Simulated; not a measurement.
Input (CCSD(T)/def2-TZVPP):

Input:
```yaml
crystal:
  periodic: [false, false, false]
  atoms:
    - {symbol: Te, position_ang: [-0.02177081, 0.04093935, -1.34056266]}
    - {symbol: Te, position_ang: [0.01279236, -0.01002261, 1.31143438]}
    - {symbol: H, position_ang: [0.46687945, -1.60767013, 1.51467034]}
basis:
  gaussian:
    orbitals: def2-TZVPP
magnetization: {spin_polarized: true, initial_magnetization: 1}
correlation: {method: ccsd_t, electrons: outside_noble_gas}
```

Output:

```
Functional definition: HF
integrals: 0.28 GiB planned
1031 factors; integrals over basis functions are off by at most 1.2e-3 eV
mean field: 0.46 GiB planned
mean field evaluation 1: about -14546.4391 eV, gradient 9.0e0 eV
mean field evaluation 2: about -14546.4532 eV, gradient 9.0e0 eV
mean field evaluation 4: about -14547.3629 eV, gradient 1.9e0 eV
mean field evaluation 8: about -14547.5380 eV, gradient 2.5e-1 eV
mean field evaluation 16: about -14546.4394 eV, gradient 9.0e0 eV
mean field evaluation 32: about -14547.0804 eV, gradient 2.5e-6 eV
mean field evaluation 64: about -14547.5415 eV, gradient 4.8e-6 eV
mean field evaluation 96: about -14544.6714 eV, gradient 3.0e-1 eV
mean field evaluation 128: about -14544.7172 eV, gradient 3.7e-1 eV
mean field evaluation 160: about -14544.5234 eV, gradient 3.2e-2 eV
mean field evaluation 192: about -14544.7566 eV, gradient 3.9e-1 eV
mean field evaluation 224: about -14544.2700 eV, gradient 4.8e0 eV
mean field evaluation 256: about -14545.0032 eV, gradient 6.6e0 eV
mean field evaluation 288: about -14544.7257 eV, gradient 2.9e-1 eV
mean field evaluation 320: about -14544.5234 eV, gradient 3.3e-2 eV
mean field evaluation 352: about -14544.6793 eV, gradient 7.0e-3 eV
mean field evaluation 384: about -14547.4499 eV, gradient 1.1e0 eV
mean field evaluation 416: about -14544.5219 eV, gradient 1.7e-1 eV
mean field evaluation 448: about -14544.7634 eV, gradient 7.1e-4 eV
mean field -14547.54150378 eV, -534.6122895863 hartree, gradient 4.8e-6 eV, S^2 0.766833; 12 other end points of the search recorded, 0 dependent functions left out
determinant -14547.54150378 eV, -534.6122895863 hartree, with singles and doubles -14555.07034643 eV, -534.8889694503 hartree
determinant -14547.08041170 eV, -534.5953447646 hartree, with singles and doubles -14554.48060408 eV, -534.8672968185 hartree
determinant -14544.76416275 eV, -534.5102241859 hartree, with singles and doubles -14552.06385277 eV, -534.7784828461 hartree
determinant -14544.76340508 eV, -534.5101963421 hartree, with singles and doubles -14552.14458534 eV, -534.7814497133 hartree
determinant -14544.75688801 eV, -534.5099568440 hartree, with singles and doubles -14552.08512076 eV, -534.7792644304 hartree
determinant -14544.67930727 eV, -534.5071058043 hartree, with singles and doubles -14552.05777149 eV, -534.7782593631 hartree
determinant -14544.52350198 eV, -534.5013800658 hartree, with singles and doubles -14551.98500502 eV, -534.7755852448 hartree
determinant -14544.13217735 eV, -534.4869991509 hartree, with singles and doubles -14552.22408614 eV, -534.7843713138 hartree
18 core orbitals not correlated
reference -14547.54150378 eV, -534.6122895863 hartree; 7, 6 occupied and 89, 90 virtual orbitals, 1031 factors
second order -6.59231437 eV of doubles, -0.00000000 eV of singles
coupled cluster: 0.61 GiB planned
cycle   1  -7.47793525 eV  change   -2.4e-1 eV  update   1.6e-2
cycle   2  -7.48924108 eV  change   -1.1e-2 eV  update   4.3e-3
cycle   3  -7.49026896 eV  change   -1.0e-3 eV  update   2.1e-3
cycle   4  -7.49148344 eV  change   -1.2e-3 eV  update   1.3e-3
cycle   5  -7.49223499 eV  change   -7.5e-4 eV  update   7.6e-4
cycle   6  -7.49260310 eV  change   -3.7e-4 eV  update   3.2e-4
cycle   7  -7.49273318 eV  change   -1.3e-4 eV  update   9.4e-5
cycle   8  -7.49275724 eV  change   -2.4e-5 eV  update   3.8e-5
cycle   9  -7.49275355 eV  change    3.7e-6 eV  update   1.5e-5
perturbative correction -0.35569778 eV, -0.0130716523 hartree
Total energy: -14555.38995511 eV, -534.9007148528 hartree
```

It need not be the lowest isomer of its formula.
